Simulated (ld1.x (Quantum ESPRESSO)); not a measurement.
Pseudopotential generation for Cd: PAW, PBE, scalar-relativistic.

- Element: cadmium (Cd)
- Generator: ld1.x (Quantum ESPRESSO) 7.5
- Type: PAW
- Functional: PBE
- Relativity: scalar-relativistic
- Frozen core: [Kr]
- Valence charge: 12
- Reference configuration: 4d10 5s1 5p1
- Partial waves: 5s (bound): rcut 1.40, rcutus 1.95 bohr; 5s channel at 3.2 Ry: rcut 1.40, rcutus 1.95 bohr; 5p (bound): rcut 2.55, rcutus 3.50 bohr; 5p channel at 0.95 Ry: rcut 2.55, rcutus 3.50 bohr; 4d (bound): rcut 0.95, rcutus 1.10 bohr; 4d channel at 3.65 Ry: rcut 0.95, rcutus 1.10 bohr
- Local potential: all-electron potential smoothed inside 2.25 bohr (lloc = -1)
- Core correction: a·sin(br)/r model core, default radius (core density twice the valence density)
- Augmentation charge: PSQ, inside the norm-conserving radii

All-electron outer shells of the reference configuration (PBE, scalar-relativistic, ld1.x):

```json
{"shell": "4s", "level (eV)": "-107.90", "outermost node (bohr)": "0.43", "outermost maximum (bohr)": "0.79"}
{"shell": "4p", "level (eV)": "-68.96", "outermost node (bohr)": "0.43", "outermost maximum (bohr)": "0.84"}
{"shell": "4d", "level (eV)": "-13.66", "outermost node (bohr)": "0.42", "outermost maximum (bohr)": "0.98"}
{"shell": "5s", "level (eV)": "-6.93", "outermost node (bohr)": "1.06", "outermost maximum (bohr)": "2.29"}
{"shell": "5p", "level (eV)": "-2.08", "outermost node (bohr)": "1.19", "outermost maximum (bohr)": "3.17"}
```

(1) Estimate the cutoffs (Ry, on a coarse ladder) from which the occupation-weighted sum of valence levels, in a spherical-Bessel basis at the reference potential, stays within 10 and 1 mRy of its value at 400 Ry.

(2) What does a ghost test show?

(3) Is the overlap operator S = 1 + Σ q|β⟩⟨β| positive definite (Bessel basis up to 400 Ry)?

(4) Which valence shell sets the plane-wave cutoff?

## Answers

(1) 90 Ry and 160 Ry.

(2) No extra level below or beside the all-electron valence levels (s, p, d, f tested).

(3) Yes: its lowest eigenvalue is 0.47 (p channel).

(4) 4d: its level needs 90 Ry to come within 1 mRy, against 10 Ry for 5s.

Its largest configuration-test error is -6.6 meV (4d10 5s0 5p0). Test run stopped at test 5 of 7 (negative rho), 1 before it not solved. Not counted: 4d10 5s2 5p0 (solver errors, printed error -1293 eV).

Cost: the calculation behind this took 4.8 s on one thread (processor not recorded).
